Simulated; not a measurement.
Reactions of `[SiH3]N=[CH][GeH3]`.

Gas-phase electronic energies from the program, PBE0-D4/def2-TZVP geometries. CCSD(T)/CBS is the MP2 limit (def2-TZVPP, def2-QZVPP) plus CCSD(T) − MP2 in def2-TZVPP, frozen cores. This one scheme is used for every species, atoms too. Double bonds are as drawn, so ΔE can hold a change between cis and trans. Functionals use def2-TZVPP. Open shells (•) are unrestricted, without spin–orbit coupling. Spin–orbit coupling would lower the free atoms: a little for C, Si; clearly for Ge. For Br, Ge outer-core shells are correlated without core-valence functions, so the limit isn't a true one: a few kJ/mol of doubt a bond, and 10 to 20 or more in all where bonds break to atoms. Scalar relativity is left out up to krypton. Each species was taken in one conformer, which may not be the lowest.

```
                                                                                 reaction  r2SCAN-D4 (eV)  MP2/CBS(def2) (eV)  ωB97M-V (eV)  HF/CBS(def2) (eV)  CCSD(T)/CBS(def2) (eV)
                        `[SiH3]/N=[CH]\[GeH3]` + `CC=N` → `N=C[SiH3]` + `C/N=[CH]\[GeH3]`            0.88                0.90          0.87               0.96                    0.85
                                      `[SiH3]/N=[CH]\[GeH3]` → C• + Ge• + 7 H• + N• + Si•           36.10               36.21         36.15              25.83                   36.23
`[SiH3]/N=[CH]\[GeH3]` + `CC[SiH](F)[SiH3]` → `F[SiH]([SiH3])C[SiH3]` + `C/N=[CH]\[GeH3]`            0.28                0.32          0.30               0.45                    0.30
             `[SiH3]/N=[CH]\[GeH3]` + `CC#C[SiH3]` → `[SiH3]C#[C][GeH3]` + `C/C=N\[SiH3]`           -0.35               -0.42         -0.38              -0.50                   -0.40
                                               `[SiH3]/N=[CH]\[GeH3]` → `[GeH3][SiH]1CN1`           -0.07               -0.04          0.02               0.44                    0.05
                                    `[SiH3]/N=[CH]\[GeH3]` + HCl → `[SiH3]/N=C/Cl` + GeH₄           -0.14               -0.03         -0.07              -0.11                    0.01
                        `[SiH3]/N=[CH]\[GeH3]` + `CNCO` → `OC[NH][GeH3]` + `C/C=N\[SiH3]`           -0.80               -0.85         -0.79              -0.87                   -0.79
                        `[SiH3]/N=[CH]\[GeH3]` + `CSBS` → `CS[BH][GeH3]` + `[SiH3]/N=C\S`            0.51                0.60          0.62               0.71                    0.59
                                        `[SiH3]/N=[CH]\[GeH3]` → `[SiH3][GeH]1[CH2][NH]1`            0.34                0.25          0.47               0.98                    0.36
    `[SiH3]/N=[CH]\[GeH3]` + `CO[Si](C)(O)Br` → `C[Si](O)(Br)O[SiH3]` + `C/N=[CH]\[GeH3]`           -1.16               -1.23         -1.15              -1.21                   -1.20
```

Largest T1 diagnostic: 0.015, for `[SiH3]/N=C\S`.

Wall times of runs on species here (2 to 14 atoms): PBE0-D4/def2-TZVPP single point (21 runs), 0.2 to 14 s each on 2 to 4 threads, plus one NVIDIA H100 GPU for 3 of the runs; B97M-V/def2-TZVPP single point (14 runs), 0.7 to 19 s each on 2 to 4 threads, plus one NVIDIA H100 GPU for one of the runs; wB97M-V/def2-TZVPP single point (21 runs), 0.8 to 26 s each on 2 to 4 threads, plus one NVIDIA H100 GPU for 3 of the runs; MP2/def2-QZVPP single point (19 runs), 3.8 to 38 s each on 2 to 4 threads, plus one NVIDIA H100 GPU for 3 of the runs; PBE0-D4/def2-TZVP relaxation (21 runs), 0.65 s to 2.7 min each on 2 to 4 threads, plus one NVIDIA H100 GPU for 3 of the runs; PBE0-D4/def2-TZVP vibrational analysis (13 runs), 1.5 s to 4.4 min each on 2 to 4 threads. They ran on various AMD EPYC, Arm Neoverse and Intel Xeon processors (where recorded). Some hosts and some GPUs were shared with other jobs. The program was a development build.
